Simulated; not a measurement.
Initial-state core-level shifts of neutral einsteinium when its valence configuration changes from [Rn] 5f11 7s2. Calculated with a radial shooting solver on a logarithmic mesh with Libxc functionals: scalar-relativistic Kohn-Sham, BLYP, spin-polarised, spherical densities, finite nucleus; open shells are filled with parallel spins first (spin-orbit coupling, left out, can overturn this in heavy ions); Fermi nuclear charge, rms radius 5.85 fm (estimated from 0.836 A^(1/3) + 0.57 fm). Shifts are changes of the shell-averaged eigenvalues in eV (positive: less bound); the change of the density at the nucleus, which sets a Mossbauer isomer shift, is in e/bohr^3, on a base of 1.256e+07.

valence	2p	4p	4d	5p	density at nucleus
5f10 7s2 7p1	-8.090	-8.326	-8.327	-8.178	+305
5f10 6d1 7s1 7p1	-6.868	-7.130	-7.130	-6.964	-26
5f11 6d1 7p1	-1.276	-1.280	-1.279	-1.268	-466
5f10 6d1 7s2	-5.361	-5.623	-5.623	-5.456	+213
5f11 6d1 7s1	+0.221	+0.213	+0.214	+0.230	-227
5f11.5 7s1.5	+2.677	+2.780	+2.781	+2.746	-205
5f11 7s1 7p1	-1.686	-1.680	-1.680	-1.686	-207
5f10 6d0.5 7s1.5 7p1	-7.462	-7.713	-7.713	-7.555	+133

Timing: 9 timed runs behind this took 0.47 to 0.89 s of wall time each (median 0.49 s), on one thread of Arm Neoverse N1. The hosts were shared, so the times are rough.
